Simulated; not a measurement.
The same group exchange along the group Mg, Zn, Cd.

Computed with an electronic-structure code on PBE0-D4/def2-TZVP structures; ΔE is electronic, products minus reactants. CCSD(T)/CBS adds triple-zeta CCSD(T) − MP2 to the extrapolated MP2 energy (def2 sets, frozen cores). DFT in def2-TZVPP. def2 core potentials past Kr. For Cd, Mg outer-core shells are correlated without core-valence functions, which leaves a few kJ/mol of doubt a bond. Scalar relativity is left out up to krypton. One conformer a species, not always the lowest.

```tsv
reaction	CCSD(T)/CBS(def2) (kJ/mol)
`[F][Mg][O][SiH3]` + `NC1(O)C=N1` → `[OH][Mg][O][SiH3]` + `NC1(F)C=N1`	59
`[F][Zn][O][SiH3]` + `NC1(O)C=N1` → `[OH][Zn][O][SiH3]` + `NC1(F)C=N1`	32
`[F][Cd][O][SiH3]` + `NC1(O)C=N1` → `[OH][Cd][O][SiH3]` + `NC1(F)C=N1`	?
```

(1) Fill in the missing values. (Best estimate.)

Largest T1 diagnostic: 0.017, for `[F][Zn][O][SiH3]`.

## Answers

(1) The program gave: `[F][Cd][O][SiH3]` + `NC1(O)C=N1` → `[OH][Cd][O][SiH3]` + `NC1(F)C=N1`: +28.1 kJ/mol.

Wall times of runs on species here: CCSD(T)/def2-TZVPP single point (6 runs), 26 s to 3.5 min each. They ran on 2 to 4 threads of various AMD EPYC and Arm Neoverse processors (where recorded). Some shared hosts; development build.
